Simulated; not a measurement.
Zn4+, configuration [Ar] 3d7 4f1 (not the ground configuration).

Calculated with a radial shooting solver on a logarithmic mesh with Libxc functionals: Dirac Kohn-Sham, LDA (Slater exchange, Perdew-Wang correlation), spin-unpolarised, spherical densities, point nucleus; open shells are shared between the two j in proportion to 2j + 1.

Energy parts (eV):
total: -48604.242
kinetic: 49496.356
electron-nucleus: -115211.492
Hartree: 18906.834
exchange-correlation: -1795.941

Orbitals (lengths in bohr, moments of r in powers of bohr; r(90%) holds 90 % of the orbital's charge):
1s1/2: occ. 2; eigenvalue (eV) -9591.492; <1/r> 30.18; r(90%) 0.0900; <r^2> 0.003415; <r^4> 0.00002999
2s1/2: occ. 2; eigenvalue (eV) -1244.094; <1/r> 6.608; r(90%) 0.351; <r^2> 0.06051; <r^4> 0.006361
2p1/2: occ. 2; eigenvalue (eV) -1107.269; <1/r> 6.573; r(90%) 0.321; <r^2> 0.04726; <r^4> 0.004525
2p3/2: occ. 4; eigenvalue (eV) -1083.461; <1/r> 6.416; r(90%) 0.326; <r^2> 0.04878; <r^4> 0.004793
3s1/2: occ. 2; eigenvalue (eV) -211.1799; <1/r> 2.144; r(90%) 0.994; <r^2> 0.5114; <r^4> 0.4158
3p1/2: occ. 2; eigenvalue (eV) -167.3460; <1/r> 2.030; r(90%) 1.04; <r^2> 0.5432; <r^4> 0.4993
3p3/2: occ. 4; eigenvalue (eV) -164.0459; <1/r> 1.993; r(90%) 1.06; <r^2> 0.5579; <r^4> 0.5262
3d3/2: occ. 2.8; eigenvalue (eV) -90.1035; <1/r> 1.732; r(90%) 1.21; <r^2> 0.6650; <r^4> 0.9330
3d5/2: occ. 4.2; eigenvalue (eV) -89.6367; <1/r> 1.724; r(90%) 1.21; <r^2> 0.6709; <r^4> 0.9489
4f5/2: occ. 0.428571; eigenvalue (eV) -18.9706; <1/r> 0.3350; r(90%) 5.01; <r^2> 13.13; <r^4> 259.8
4f7/2: occ. 0.571429; eigenvalue (eV) -18.9695; <1/r> 0.3349; r(90%) 5.01; <r^2> 13.13; <r^4> 259.9

The highest occupied level is 4f7/2 at -18.969 eV. The density falls to 0.001 e/bohr^3 at r = 4.22 bohr.

Run on one thread of a shared host, so times are rough (Intel(R) Xeon(R) 6975P-C): 0.08 s of CPU time, 0.08 s wall, 15 iterations on 2476 mesh points.
